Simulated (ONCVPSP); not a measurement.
# Pseudopotentials across the periodic table

Generated with ld1.x 7.5 (TM, RRKJ, ultrasoft, PAW), atompaw 4.2 or ONCVPSP 4.0.1. The cutoff is in Ry: for ld1.x and atompaw files where the sum of valence levels is converged to 10 mRy in a Bessel basis, for ONCV files where the hardest occupied wave has 1 mHa per electron of residual kinetic energy. The error is the largest all-electron minus pseudo excitation energy over each file’s own test configurations (ionisations up to +4, promotions, holes and added fractions of an electron), all of which were solved. The labels leave out finer settings (local radius, basis sizes, second energies), which also bear on the numbers. Spin-polarised tests are not counted. The rows are a selection from randomly drawn settings: files with unsolved tests, undetermined cutoffs or missed reference levels are left out.

A true bound ghost makes a file unfit for plane-wave use even where its test errors are small: the radial tests pick states by their node count and pass the ghost by.

| element | potential | cutoff (Ry) | largest error (meV) | bound ghosts |
| --- | --- | --- | --- | --- |
| Mn | ONCV, PBE, scalar-relativistic, rc 1.30/0.85/1.55 (spd), local smoothed, core correction yes, reference 3s2 3p6 3d5 4s1.5, qcut 11.3/11.1/9.4, projectors 2/1/1 | 108 | +62 | none |
| Rh | ONCV, PBE, scalar-relativistic, rc 1.95/1.30/1.95 (spd), local smoothed, core correction yes, reference 4s2 4p6 4d8.5 5s0.5, qcut 7.2/11.8/7.4, projectors 2/2/2 | 84 | +1.8 | none |
| Ir | ONCV, LDA (Perdew-Zunger), scalar-relativistic, rc 1.35/1.30/2.20/2.30 (spdf), local smoothed, core correction yes, reference 5s2 5p6 5d7 6s0.5, qcut 8.9/5.2/7.4/4.4, projectors 3/2/1/1 | 157 | -6.1 | none |
| Pt | ONCV, PBEsol, scalar-relativistic, rc 3.15/3.75/1.65/4.10 (spdf), local smoothed, core correction no, reference 5d9 6p1, qcut 2.2/2.4/6.2/2.4, projectors 2/2/2/2 | 35 | -22 | s |
| Po | ONCV, LDA (Perdew-Wang 92), fully relativistic, rc 1.05/1.25/1.70 (spd), local smoothed, core correction yes, reference 5s2 5p6 5d10 6s2 6p3, qcut 8.9/8.5/7.5, projectors 2/2/1 | 116 | -66 | none |
| No | ONCV, PBE, scalar-relativistic, rc 1.90/2.55/2.60/1.35 (spdf), local smoothed, core correction yes, reference 5f14 6s2 6p6 7s1.5 7p0.5, qcut 6.4/6.1/4/10.3, projectors 2/2/2/3 | 102 | -73 | none |

Fill in the row for Pb: ONCV, Wu-Cohen, scalar-relativistic, rc 1.55/1.85/1.75 (spd), local smoothed, core correction no, reference 5s2 5p6 5d10 6s2 6p0.5, qcut 11.1/8.7/8.1, projectors 2/2/1.

cutoff 80 Ry, largest error +5.4 meV, bound ghosts: none.

Fill in the row for Ir: ONCV, PBE, scalar-relativistic, rc 2.45/2.25/2.10 (spd), local smoothed, core correction yes, reference 5d7 6s2, qcut 2.5/3.4/7.8, projectors 2/2/2.

cutoff 36 Ry, largest error -89 meV, bound ghosts: p.

Run times: 8 timed runs behind this needed 4.4 to 19 s of wall time each (median 11 s), on one thread (processor not recorded).
